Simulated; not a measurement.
CH3BNSi, SMILES `N#C[B-][SiH3]` (excited singlet) (charge -1, multiplicity 1). This singlet is an excited state, 0.49 eV above the relaxed triplet at the level B3LYP/aug-cc-pVTZ // PBE0-D3(BJ)/def2-TZVPD.

Cartesian coordinates (Å):
```xyz
7

N      3.0943    -0.0645     0.1469
C      1.9857    -0.3101     0.4423
B      0.6136    -0.7075     0.9066
Si    -0.9923     0.1164     0.0909
H     -1.8715    -0.9618    -0.4795
H     -1.8272     0.7583     1.1640
H     -1.0025     1.1692    -1.0101
```
Charge -1, spin multiplicity 1.

The restricted HF start is unstable towards unrestricted orbitals.

### Question
Give the natural occupations of the active orbitals, the CASSCF energy and the corrected energy for frozen-core fic-MRCISD+Q@CASSCF(2e,2o)/aug-cc-pVTZ // PBE0-D3(BJ)/def2-TZVPD.

### Answer

```
Property                        Value
-----------------------  ------------
natural occupations        1.93, 0.07
CASSCF energy            -407.6949 Ha
corrected energy         -408.2750 Ha
weight of the reference         0.853
```
